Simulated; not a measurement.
## A barrier at the coupled-cluster level

Start structure (CH$_{7}$BFN, singlet), relaxed at PBE0-D4/def2-TZVP:

B1  (-0.844, 1.176, -0.268)
N2  (-0.387, 0.030, 0.382)
C3  (-0.068, -1.245, -0.240)
H4  (-1.169, 2.115, 0.396)
H5  (-0.865, 1.187, -1.463)
H6  (1.406, 0.689, 0.460)
F7  (2.331, 0.784, 0.574)
H8  (-0.447, -0.015, 1.390)
H9  (-0.018, -1.106, -1.319)
H10  (0.896, -1.623, 0.107)
H11  (-0.835, -1.992, -0.019)
(Å)

The step: CH₆BN ([BH2][NH][CH3]) + HF → CH₅N ([CH3][NH2]) + BH₂F ([BH2][F]) (still joined by a long B–N bond); bonds formed: B1–F7, N2–H6; bonds broken: H6–F7; bonds weakened to dative contacts: B1–N2. Basis: def2-TZVPP and def2-QZVPP; cores frozen in the correlated methods. Extrapolation: Hartree–Fock as exp(−7.88 √X), correlation as X^−2.97. Energies below are by CCSD(T) at an estimated basis limit (MP2 extrapolated from triple and quadruple zeta, plus CCSD(T) − MP2 in triple zeta).

What are the electronic barrier and the energy of the step, from the start structure to the end structure? (An estimate is asked for; the value comes from the calculation.)

By the calculation: Barrier 17.76 kcal/mol; step energy -18.49 kcal/mol (downhill); reverse barrier, their difference, 36.25 kcal/mol. Barrier and step energy count from the start structure, the reverse barrier from the end structure.

The saddle point: One imaginary mode of 724i cm⁻¹.
```json
{"pair": "B1–F7", "start (Å)": "3.31", "saddle (Å)": "1.84", "end (Å)": "1.40"}
{"pair": "N2–H6", "start (Å)": "1.91", "saddle (Å)": "1.40", "end (Å)": "1.02"}
{"pair": "B1–N2", "start (Å)": "1.39", "saddle (Å)": "1.50", "end (Å)": "1.64"}
{"pair": "H6–F7", "start (Å)": "0.94", "saddle (Å)": "1.08", "end (Å)": "2.59"}
```

Zero-point energy (harmonic, PBE0-D4): ZPE is 55.96 kcal/mol at the start and 54.87 kcal/mol at the saddle, so the barrier goes from 17.76 to 16.67 kcal/mol.

The T1 diagnostic stays at or below 0.012.

Steps of this kind, hydrogen fluoride cutting a network bond, underlie vapour etching and the fluorination step of atomic layer etching.

Labels in which every atom is bracketed show which atoms are joined, not bond orders.

For scale, one of the runs: CCSD(T)/def2-TZVPP, 222 basis functions, launched by `dft run in.yaml --threads 4 --pin off --events-out ev --progress --plain --max-ram 9574MiB`. Time: 90 s of wall clock on 4 CPU threads of an Intel Xeon; the host was shared. Peak host memory: 3.8 GiB.
